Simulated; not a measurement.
The numbers below are computed, except where a source is named.
The americium ion Am55+, configuration [Ar] 3d10 4s2 4p5.5 4d4 5d0.5 (fractional occupations, a model configuration). Code: a radial shooting solver on a logarithmic mesh with Libxc functionals. Model: scalar-relativistic Kohn-Sham, r2SCAN, spin-unpolarised, spherical densities, finite nucleus; meta-GGA in the generalised Kohn-Sham scheme; Fermi nuclear charge, rms radius 5.9048 fm.

Radial electron density D(r) = 4 pi r^2 rho(r):

r (bohr),D(r) (e/bohr)
0.0005297,11.33
0.0006843,15.99
0.0008839,22.34
0.001142,30.82
0.001463,41.47
0.00189,55.28
0.002442,71.88
0.003154,90.56
0.004074,109.6
0.005263,126.2
0.006744,136.5
0.008711,138.3
0.01125,131.6
0.01454,122.9
0.01878,123.8
0.02426,142.9
0.03108,171.9
0.04015,187.3
0.05186,170.2
0.067,144.5
0.08654,152.0
0.1118,171.0
0.1444,137.2
0.1851,79.53
0.239,62.92
0.3088,55.56
0.3989,24.78
0.5152,5.487
0.6656,1.107
0.8529,0.1531
1.102,0.005231

D(r) has 4 maxima, at r = 0.00804, 0.0398, 0.112, 0.255 bohr, and minima at 0.0164, 0.0726, 0.235 bohr, inside which lie 1.83, 10.85, 29.87 electrons.

Cost: the run behind this took 0.15 s (wall time) on one thread (processor not recorded).
